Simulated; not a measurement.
`FCCC[SiH3]` + `N#CO` → `N#COCF` + `CC[SiH3]`  (substitution at a C–C bond)

Program: an electronic-structure code. Geometries: PBE0-D4/def2-TZVP. ΔE: electronic, gas phase. CBS: MP2 limit from def2 TZ/QZ plus the TZ coupled-cluster correction, frozen cores. This one scheme is used for every species. One conformer a species, not always the lowest.

```tsv
species	HF/def2-QZVPP energy (Eh)
`FCCC[SiH3]`	-507.32960
`N#CO`	-167.80578
`N#COCF`	-305.74925
`CC[SiH3]`	-369.37867
```

(1) Work out ΔE.

Largest T1 diagnostic among the species: 0.014.

Results:

(1) ΔE = (-305.74925) + (-369.37867) − (-507.32960) − (-167.80578) = 0.00746 Eh = +19.6 kJ/mol. CCSD(T)/CBS gives +32.1 kJ/mol.

In def2-TZVPP, CCSD(T) changes the Hartree–Fock value by +8.5 kJ/mol (the triples alone add −0.4 kJ/mol) and MP2 changes it by +11.0 kJ/mol.

Wall times of runs on species here: PBE0-D4/def2-TZVP vibrational analysis (2 runs), 22 s to 1.7 min each. They ran on 2 threads of AMD EPYC 7R13 (where recorded). Some shared hosts; development build.
